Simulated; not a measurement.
Cl2Fe, quintet, geometry from GFN2-xTB (such geometries of metal compounds can be far from the true shape).

The input:
Input:
```yaml
crystal:
  periodic: [false, false, false]
  atoms:
    - {symbol: Fe, position_ang: [-0.40815377, 0.20857746, -0.36293014]}
    - {symbol: Cl, position_ang: [1.54992816, 0.14750098, -0.93808064]}
    - {symbol: Cl, position_ang: [-0.92569298, -0.46650180, 1.49315026]}
basis:
  gaussian:
    orbitals: cc-pVDZ
hamiltonian:
  xc: pbe0
magnetization: {spin_polarized: true, initial_magnetization: 4}
```

Question: What is the computed number of basis functions (PBE0/cc-pVDZ)?

Answer: 79

Question: Give the <S^2> at the level PBE0/cc-pVDZ.

Answer: 6.016

Question: Predict the total energy from PBE0/cc-pVDZ.

Answer: -2183.7238 Eh
